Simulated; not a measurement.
A nudged elastic band was laid between two geometries of BH4NO + ClH (9 atoms, charge 0, multiplicity 1).

Theory: RKS PBE-D4/6-31G*.

```yaml
movable_images: 5
climbing_image: yes
spring: 5.0 eV/Å²
optimiser: quadratic models (default)
start_path: through a guess of the saddle point
force_threshold: 0.05 eV/Å
iteration_limit: 60
end_points: relaxed
```

First end point:

```xyz
9
Properties=species:S:1:pos:R:3
B 0.111 -0.429 0.131
N -0.004 -0.012 1.511
H -0.838 -0.221 2.065
H 0.837 -0.040 2.089
H 1.202 -0.482 -0.372
O -0.962 -0.713 -0.667
H -1.824 -0.612 -0.216
Cl -0.593 3.068 1.430
H -0.270 1.758 1.418
```

Last end point:

```xyz
9
Properties=species:S:1:pos:R:3
B -0.120 0.308 0.224
N -0.056 0.154 1.856
H -0.100 -0.836 2.138
H 0.796 0.583 2.237
H 0.872 -0.231 -0.233
O -1.408 -0.218 -0.069
H -1.515 -0.294 -1.034
Cl 0.059 2.206 0.015
H -0.870 0.643 2.257
```

Q: Which bonds break or form, and what moves?

A: Bonds broken: Cl8–H9. Bonds formed: B1–Cl8, N2–H9. BH4NO + ClH becomes BClH5NO.

Q: Give the energies along the band, and the barrier.

A: The run converged. The highest image is number 2 of 0 to 6, 44.2 kJ/mol above the first end and 91.2 kJ/mol above the last; the last end lies 47.0 kJ/mol below the first. The profile has 2 maxima (images 2, 5) with wells between them (image 4): this band takes more than one step, which may be the mechanism or a detour left from its start path. A vibrational analysis at the climbing image gives one clearly imaginary mode, 407i cm⁻¹: a first-order saddle point. The orbitals stay closed-shell, which can raise the energy where a bond breaks towards radicals; this wasn't checked here.

```tsv
image	path coordinate (Å)	energy (kJ/mol)	Cl8–H9 (Å)	B1–Cl8 (Å)	N2–H9 (Å)
0	0.00	0.0	1.35	3.80	1.79
1	0.75	5.3	1.36	3.33	1.74
2	1.51	44.2	1.72	2.74	1.17
3	2.81	-40.1	2.61	1.91	1.03
4	4.11	-44.3	2.68	1.92	1.03
5	5.41	-41.1	2.61	1.92	1.03
6	6.71	-47.0	2.89	1.92	1.03
```

Q: What is the geometry of the highest image?

A: 
```xyz
9
Properties=species:S:1:pos:R:3
B 0.084 -0.104 0.171
N -0.035 0.087 1.708
H -0.799 -0.413 2.179
H 0.844 -0.064 2.217
H 1.189 -0.114 -0.288
O -0.968 -0.528 -0.566
H -1.841 -0.326 -0.173
Cl -0.543 2.543 0.528
H -0.272 1.233 1.615
```

The run took 2.8 min on 1 thread of Intel(R) Xeon(R) Platinum 8488C (Sapphire Rapids), on a shared host, peak memory 0.14 GiB.
